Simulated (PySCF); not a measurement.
Species: CH₆N₂SeSi₂.
Numbering: `[N:1]#[C:2][Si@@H:3]([NH2:4])[Se:5][SiH3:6]` (hydrogens: H7 on Si3; H8, H9 on N4; H10, H11, H12 on Si6)

Method: PySCF 2.14.0, PBE0-D3(BJ)/def2-SVP geometry optimisation, gas phase; density fitting, grid level 1; the optimiser is geomeTRIC in internal coordinates, started from a GFN2-xTB structure with every atom displaced at random (about 0.01 Å).

Step 1: E = -85186.3633 eV
```
atom  x, y, z in Å  |  force x, y, z in eV/Å
N1     -0.1980    2.4018    1.3019   -0.113  -0.280  -0.127
C2     -0.5057    1.3584    0.8896    0.140   0.341   0.062
Si3    -0.9832   -0.3446    0.2766   -0.285  -0.039   0.104
N4     -2.5295   -0.3816   -0.4470    0.038  -0.072  -0.201
Se5     0.4484   -0.9960   -1.3378    0.210   0.021   0.045
Si6     2.3629   -0.2160   -0.3265    0.161   0.007  -0.135
H7     -0.9246   -1.1633    1.5157    0.026  -0.029   0.006
H8     -3.3594   -0.0659    0.0356   -0.123  -0.013   0.048
H9     -2.6455   -0.4125   -1.4564    0.044   0.119   0.196
H10     2.2582    1.2240    0.0375   -0.046  -0.024  -0.036
H11     3.4038   -0.4137   -1.3760    0.007  -0.016   0.031
H12     2.7062   -1.0176    0.8837   -0.059  -0.015   0.008
```

Step 2: E = -85186.3817 eV
```
atom  x, y, z in Å  |  force x, y, z in eV/Å
N1     -0.2453    2.4002    1.3287   -0.023  -0.020  -0.035
C2     -0.5388    1.3569    0.9124    0.093   0.023  -0.027
Si3    -1.0032   -0.3484    0.2896   -0.067  -0.014   0.037
N4     -2.5449   -0.3780   -0.4450    0.001  -0.073  -0.038
Se5     0.4683   -0.9866   -1.3192   -0.010   0.025   0.073
Si6     2.4038   -0.2146   -0.3461    0.004  -0.007  -0.022
H7     -0.9433   -1.1859    1.5176   -0.004   0.005  -0.015
H8     -3.3924   -0.0937    0.0322    0.028  -0.046   0.035
H9     -2.6423   -0.3584   -1.4526    0.017   0.095  -0.013
H10     2.3131    1.2369   -0.0341   -0.014   0.019  -0.012
H11     3.4465   -0.4702   -1.3801   -0.011  -0.016   0.010
H12     2.7119   -0.9851    0.8934   -0.014   0.009   0.007
```

Step 3: E = -85186.3941 eV
```
atom  x, y, z in Å  |  force x, y, z in eV/Å
N1     -0.2129    2.3570    1.3429    0.037   0.158   0.028
C2     -0.5197    1.3189    0.9276    0.006  -0.181  -0.041
Si3    -1.0163   -0.3761    0.2990    0.119   0.019  -0.046
N4     -2.5475   -0.3731   -0.4562   -0.012  -0.094   0.140
Se5     0.4759   -1.0119   -1.2949   -0.074  -0.033  -0.006
Si6     2.4045   -0.1934   -0.3558   -0.071   0.031   0.049
H7     -0.9704   -1.2372    1.5105   -0.067   0.037  -0.001
H8     -3.3921   -0.1113    0.0404    0.022  -0.057  -0.031
H9     -2.6312   -0.2680   -1.4578   -0.007   0.104  -0.092
H10     2.3022    1.2747   -0.1375    0.031   0.012  -0.008
H11     3.4601   -0.5173   -1.3554   -0.003  -0.016  -0.003
H12     2.6809   -0.8891    0.9341    0.019   0.020   0.010
```

**Question.** Estimate the geometry and energy of step 4. (The exact step hangs on the optimiser's Hessian estimate; all steps are aligned on step 3, rigid shifts and turns removed.)

**Answer.** E = -85186.4192 eV, largest force 0.531 eV/Å
```
atom  x, y, z in Å  |  force x, y, z in eV/Å
N1     -0.0652    2.1724    1.4323    0.179   0.429   0.136
C2     -0.4288    1.1604    1.0050   -0.221  -0.482  -0.042
Si3    -1.0499   -0.4740    0.3245    0.484   0.059  -0.162
N4     -2.5399   -0.3436   -0.4950   -0.093  -0.148   0.319
Se5     0.5011   -1.1262   -1.2107   -0.225  -0.148  -0.182
Si6     2.3835   -0.1082   -0.3980   -0.199   0.103   0.202
H7     -1.1119   -1.4063    1.4769   -0.162   0.077   0.055
H8     -3.4060   -0.1980    0.0155    0.051  -0.052  -0.070
H9     -2.5594    0.0674   -1.4157   -0.038   0.130  -0.228
H10     2.2719    1.3654   -0.5739    0.110   0.005   0.008
H11     3.4924   -0.6797   -1.2070    0.032  -0.012  -0.037
H12     2.5457   -0.4566    1.0428    0.081   0.039   0.000
```

The energy changes by -0.0251 eV. The first-order estimate −F·Δx gives -0.0457 eV and the mean of the old and new forces, exact on a quadratic surface, -0.0284 eV. The step makes an angle of 82° with the force vector and moves no atom by more than 0.466 Å.

What follows is the cost of the whole optimisation. The run took 3.1 min on Arm Neoverse N1, one thread (shared host), and the process peaked at 0.56 GiB of memory.
